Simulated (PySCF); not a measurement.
## Substituent chemical shifts

Parent skeleton `[CH3:1][c:2]1[cH:3][cH:4][cH:5][cH:6][cH:7]1`; one hydrogen on atom 5 is replaced by X. Hydrogens on one atom are averaged.

Theoretical values (PySCF 2.14.0 with density-fitted response routines): GFN2-xTB geometry, GIAO PBE0/pcSseg-1 shieldings. Relativity neglected, single conformer, averaged over atoms made equivalent by symmetry, fast rotation or ring inversion, gas phase.

Chemical shifts δ = σref − σ; ¹³C (σ = 186.93 ppm) and ¹H (σ = 31.72 ppm) vs TMS, all at this level.

Parent (X = H): C1 24.3, C2 143.4, C3/C7 134.3, C4/C6 134.0, C5 130.7, H(C1) 2.51, H(C3)/H(C7) 7.49, H(C4)/H(C6) 7.56 ppm. Effects are Δδ = δ(X) − δ(H), positive for deshielding.

Known members:
```json
{"X": "N=CH2", "C1": "-0.5", "C2": "-2.4", "C3/C7": "+0.5", "C4/C6": "-8.5", "C5": "+24.2", "H(C1)": "-0.01", "H(C3)/H(C7)": "-0.01", "H(C4)/H(C6)": "-0.41"}
{"X": "CH2OH", "C1": "-0.3", "C2": "+0.0", "C3/C7": "+0.5", "C4/C6": "+1.3", "C5": "+14.3", "H(C1)": "+0.01", "H(C3)/H(C7)": "+0.03", "H(C4)/H(C6)": "+0.07"}
```

Four more derivatives gave (Δδ, ppm):
```tsv
compound	C1	C2	C3/C7	C4/C6	C5	H(C1)	H(C3)/H(C7)	H(C4)/H(C6)
1	-0.5	-4.0	+0.4	-1.0	+12.0	-0.07	-0.10	-0.22
2	-1.0	-9.4	+0.7	-15.8	+33.4	-0.08	-0.09	-0.59
3	-0.5	-3.5	-0.1	-4.3	+16.9	-0.05	-0.12	-0.44
4	-0.3	+2.4	+0.4	-5.8	+26.0	+0.05	+0.16	+0.18
```

**Question.** Their substituents are CH2SiH3, OC2H5, SOCH3, cPr. Which is which?

**Answer.** 1: X = CH2SiH3 (Cc1ccc(C[SiH3])cc1); 2: X = OC2H5 (CCOc1ccc(C)cc1); 3: X = cPr (Cc1ccc(C2CC2)cc1); 4: X = SOCH3 (Cc1ccc([S@@](C)=O)cc1).

Timing: 7 timed runs behind this (PBE0/pcSseg-1 NMR shielding; inputs of 15 to 22 atoms) took 16 to 83 s of wall time each (median 50 s), on one thread of Arm Neoverse V2 (where recorded). Some hosts were shared with other jobs, which can slow a run.
